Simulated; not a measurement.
Consider the cleavage of the Si–Si bond: `[SiH3][SiH]1O[CH2][AlH]1` + `C#C[SiH2]S` → `C#C[SiH2]S[SiH3]` + `[CH2]1O[SiH2][AlH]1`.

Gas-phase electronic energies from the program, PBE0-D4/def2-TZVP geometries. CBS: MP2 limit from def2 TZ/QZ plus the TZ coupled-cluster correction, frozen cores. Functionals use def2-TZVPP. B3LYP here is the variant with VWN-RPA as its local correlation; programs differ in this. Each species was taken in one conformer, which may not be the lowest.

```csv
species,B3LYP-D4 energy (Eh)
`[SiH3][SiH]1O[CH2][AlH]1`,-939.09519
`C#C[SiH2]S`,-766.37284
`C#C[SiH2]S[SiH3]`,-1057.12840
`[CH2]1O[SiH2][AlH]1`,-648.36125
```

Question: Work out ΔE.

Answer: ΔE = (-1057.12840) + (-648.36125) − (-939.09519) − (-766.37284) = -0.02162 Eh = -13.6 kcal/mol. CCSD(T)/CBS gives -14.4 kcal/mol.

Largest T1 diagnostic among the species: 0.014.

The D4 term adds −1.2 kcal/mol with B3LYP and −0.6 kcal/mol with PBE0; it sums over pairs of atoms, weighted by their polarisabilities, and B3LYP, whose exchange is more repulsive, gets the larger term. From PBE to PBE0 (25 % exact exchange), in def2-TZVPP and without D4, ΔE moves by −1.3 kcal/mol.

Wall-clock times of runs on species here (8 to 12 atoms): PBE0-D4/def2-TZVPP single point (4 runs), 3.2 to 7.5 s each on 2 to 4 threads; PBE0-D4/def2-TZVP vibrational analysis (2 runs), 2 to 2.7 min each on 2 threads. They ran on various Arm Neoverse processors. The hosts were shared, and the program was a development build.
